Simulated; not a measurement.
`CCC(C)OC(C)(C)C` + NH₃ → `CCC(C)N` + tert-butanol  (substitution at a C–O bond)

Program: an electronic-structure code. Geometries: PBE0-D4/def2-TZVP. ΔE: electronic, gas phase. CBS: MP2 limit from def2 TZ/QZ plus the TZ coupled-cluster correction, frozen cores. This one scheme is used for every species. DFT in def2-TZVPP. B3LYP here is the variant with VWN-RPA as its local correlation; programs differ in this. Each species was taken in one conformer, which may not be the lowest.

CCSD(T)/CBS gives -1.1 kJ/mol.

(1) Another level gave -14.5 kJ/mol. Which?
A. PBE-D4/def2-TZVPP
B. MP2/def2-TZVPP
C. B2PLYP/def2-TZVPP
D. B3LYP/def2-TZVPP

Largest T1 diagnostic among the species: 0.010.

## Answers

(1) D. B3LYP -14.5, MP2/def2-TZVPP 0.4, B2PLYP -8.0, PBE-D4 -3.7 kJ/mol.

From BLYP to BHLYP (50 % exact exchange), in def2-TZVPP and without D4, ΔE moves by +3.6 kJ/mol. In def2-TZVPP, CCSD(T) changes the Hartree–Fock value by +17.3 kJ/mol (the triples alone add +3.5 kJ/mol) and MP2 changes it by +17.1 kJ/mol.

CCSD(T)/CBS has its own doubt, a few kJ/mol and more with outer-core shells, so smaller differences from it don't rank the levels.

Wall-clock times of runs on species here: CCSD(T)/def2-TZVPP single point (4 runs), 1.6 s to 17 min each. They ran on 2 to 4 threads of various AMD EPYC, Arm Neoverse and Intel Xeon processors, plus one NVIDIA H100 GPU for one of the runs. Shared hosts and GPUs; development build.
